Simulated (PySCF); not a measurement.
An unknown shows these calculated signals:

¹H NMR (600 MHz, computed): δ 5.14 (m, 1H), 3.50 (s, 3H), 3.25 (m, 1H), 2.13 (d, 1H), 1.45 (d, 3H).

¹³C{¹H} NMR (computed): δ 105.4 (CH), 87.7 (C), 77.9 (CH), 59.7 (CH3), 16.7 (CH3).

Computed data (PySCF 2.14): GIAO PBE0/pcSseg-1 shieldings, GFN2-xTB geometry. In vacuum, fast rotation and ring inversion assumed for equivalent nuclei, non-relativistic, one computed conformer.

Referencing at the same level of theory: ¹H (σ = 31.72 ppm) and ¹³C (σ = 186.93 ppm) vs TMS.

Which of these does the molecule contain: a methoxy group, an aldehyde, an OH group, a benzene ring, a Si–H bond, a C≡C triple bond?

Answers


- A methoxy group: yes (δC 59.7; δH 3.50 (s)).
- An aldehyde: no.
- An OH group: no.
- A benzene ring: no.
- A Si–H bond: yes (δH 5.14 (m)).
- A C≡C triple bond: yes (δC 105.4, 87.7; δH 2.13 (d)).

The data belong to SMILES C#C[Si@@H](Cl)[C@@H](C)OC, C$_{5}$H$_{9}$ClOSi; they needn't prove each group on their own.

Carbon signals by region: 1 in the sp2 and nitrile region (100–160 ppm), 3 at 50–100 ppm, 1 below 50 ppm.

Shifts are as computed. Against solution values, carbons near 30 ppm lie about +3 ppm off and those near 130 ppm about +5 ppm. Of 1211 compounds with measured shifts, 218 miss one by over three times the rms of a fit or turn the order of signals round; such compounds aren't used in these exercises. No couplings were computed; multiplicities are counted from neighbouring protons, with m where these are inequivalent, close in shift, in a saturated or five-membered ring or joined by F or P, and br s for small geminal =CH2 splittings.

The PBE0/pcSseg-1 NMR shielding run behind this (17 atoms in its input) took 33 s of wall time on one thread of Arm Neoverse V2, with a peak memory of 0.86 GiB. The host was shared with other jobs, which can slow a run.
